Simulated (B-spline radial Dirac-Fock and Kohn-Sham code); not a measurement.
# Characteristic X-ray lines: Cm⁺

System: the Cm⁺ ion, configuration [Rn] 5f7 7s2.

Input file task.json (cfg lists n, l and occupation; rrms is the nuclear radius in fm):

```json
{"items": [{
  "Z": 96,
  "q": 1,
  "cfg": [[1, 0, 2], [2, 0, 2], [2, 1, 6], [3, 0, 2], [3, 1, 6], [3, 2, 10], [4, 0, 2], [4, 1, 6], [4, 2, 10], [4, 3, 14], [5, 0, 2], [5, 1, 6], [5, 2, 10], [5, 3, 7], [6, 0, 2], [6, 1, 6], [7, 0, 2]],
  "A": 247,
  "rrms": 5.8153,
  "do": ["binding"]
}]}
```

Run with: `python xray_run.py task.json out`

Level of theory: relaxed Dirac-Fock hole states (ΔSCF) with Breit and QED corrections and a finite nucleus; a B-spline atomic structure program. A line energy is the difference of two single-hole energies; the list is a selection of electric-dipole transitions between resolved j subshells. The model has no electron correlation.

```tsv
line	energy (keV)	wavelength (Å)
K-P3	128.212	0.096703
K-P2	128.199	0.096712
K-O3	127.988	0.096872
K-O2	127.915	0.096927
K-N3	127.016	0.097613
K-N2	126.721	0.097841
K-M3	123.383	0.10049
K-M2	122.283	0.10139
K-L3	109.260	0.11348
K-L2	104.577	0.11856
L1-P3	24.514	0.50577
L1-P2	24.501	0.50603
L1-O3	24.290	0.51044
L1-O2	24.218	0.51196
L2-Q1	23.658	0.52408
L2-P1	23.597	0.52542
L2-O4	23.523	0.52708
L1-N3	23.318	0.53170
L2-O1	23.263	0.53298
L1-N2	23.023	0.53852
L2-N4	22.728	0.54552
L2-N1	21.961	0.56458
L1-M3	19.685	0.62984
L2-M4	19.425	0.63827
L3-Q1	18.975	0.65340
L3-P1	18.915	0.65549
L3-O5	18.851	0.65769
L3-O4	18.840	0.65807
L1-M2	18.585	0.66712
L3-O1	18.580	0.66729
```

Values without a named source are computed, but for edge energies of neutral atoms, which are taken from tables.
